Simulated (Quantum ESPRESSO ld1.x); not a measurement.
Values are calculated unless marked as measured or tabulated.
Species: Fm97+. Configuration: [He] 2s1 (the NIST ground configuration). Code: ld1.x of Quantum ESPRESSO 7.5. Model: Dirac Kohn-Sham, PBEsol, spin-unpolarised, spherical densities, point nucleus.

Normalised radial functions P(r) = r R(r) (large component), r in bohr:

r	2s1/2
0.001386	1.8300
0.00182	2.0798
0.002407	2.3234
0.00316	2.5146
0.004181	2.6145
0.005532	2.5458
0.007261	2.2351
0.009608	1.5780
0.01261	0.5590
0.01669	-0.8514
0.0219	-2.3990
0.02898	-3.8114
0.03834	-4.5623
0.05033	-4.3246
0.06659	-3.1772
0.08741	-1.7539
0.1157	-0.6491
0.1518	-0.1532

2s1/2: eigenvalue -40434 eV, 1 radial node at r = 0.0142 bohr, <r> = 0.0475 bohr, 90 % of the charge inside 0.0756 bohr.

Cost: the calculation behind this took 0.53 s of wall time on one thread (processor not recorded).
